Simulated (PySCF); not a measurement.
# Worked example: oscillator strength and radiative lifetime

C2H4BFO2, SMILES O[C@@H]1COB1F.

Geometry: PBE0-D3(BJ)/def2-SVP. The structure was generated by enumeration; whether it is a known compound was not checked. One conformer was computed; it need not be the lowest.

TDDFT-ωB97X/def2-SVPD run with PySCF puts the first singlet state with f over 0.02 at 9.21 eV (vertical), with the transition dipole (-0.170, -0.384, -0.299) in atomic units.

### Question
Find the oscillator strength, the wavelength and the radiative lifetime that this transition would have in vacuum if emission retraced absorption.

### Answer

|μ|² = 0.2658 au, so |μ| = 1.31 D. ΔE = 9.21/27.211 = 0.3385 hartree. f = (2/3) ΔE |μ|² = 0.060 (the program prints 0.060).
λ = 1239.84/9.21 = 135 nm; ν = 74284 cm⁻¹.
Einstein's coefficient A = 0.6670 ν² f s⁻¹ (ν in cm⁻¹) = 2.2e8 s⁻¹, so τ = 1/A = 4.5 ns. This state is S8; the lower singlets have f = 0.008, 0.005, 0.014, 0.014, 0.018, 0.013, 0.012. The figure is the radiative limit of this one transition; relaxation, internal conversion, crossing to triplets and a medium change what is measured.
